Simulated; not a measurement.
CH3AsO2, singlet: a pair in one relaxed arrangement.

in.yaml

```yaml
crystal:
  periodic: [false, false, false]
  atoms:
    - {symbol: O, position_ang: [1.157713, -0.304283, -2.348929]}
    - {symbol: C, position_ang: [0.010797, -0.167311, -2.415710]}
    - {symbol: O, position_ang: [-1.134913, -0.031584, -2.498145]}
    - {symbol: As, position_ang: [-0.065734, 0.090459, 1.189898]}
    - {symbol: H, position_ang: [0.780743, 1.135900, 1.897990]}
    - {symbol: H, position_ang: [-1.241289, 0.310716, 2.127954]}
    - {symbol: H, position_ang: [0.492782, -1.033896, 2.047044]}
basis:
  gaussian: {orbitals: def2-SVP}
hamiltonian: {xc: lda}
```

Command:

```bash
dft run in.yaml --threads 4 --pin off --events-out ev --progress --plain --max-ram 9574MiB
```

The run's output:

```
Functional definition: SPW92
  name "SPW92"
  cite "Dirac, Proc. Camb. Phil. Soc. 26, 376 (1930) doi:10.1017/S0305004100016108"
  cite "Slater, Phys. Rev. 81, 385 (1951) doi:10.1103/PhysRev.81.385"
  cite "Perdew & Wang, Phys. Rev. B 45, 13244 (1992) doi:10.1103/PhysRevB.45.13244"
  exchange = slater_x
  correlation = pw_c
981 factors; their error is unknown
mean field evaluation 1: about -65877.2314 eV, gradient 5.0e1 eV
mean field evaluation 2: about -65868.5759 eV, gradient 8.8e1 eV
mean field evaluation 4: about -65881.4564 eV, gradient 1.0e0 eV
mean field evaluation 8: about -65881.4117 eV, gradient 6.5e-2 eV
mean field -65881.41175020 eV, -2421.0972257951 hartree, gradient 7.4e-5 eV, S^2 0.000000; 0 other end points of the search recorded, 0 dependent functions left out
reference -65881.41177464 eV, -2421.0972266932 hartree; 29, 29 occupied and 60, 60 virtual orbitals, 981 factors
Total energy: -65881.41177464 eV, -2421.0972266932 hartree
```

The lines “mean field evaluation” count trial sets of orbitals through the whole run, from several starts and some on an approximate energy, so they need not fall steadily or lie above the final value.

The run took about 0.3 s on 4 CPU threads of an Arm Neoverse V2 (shared host).
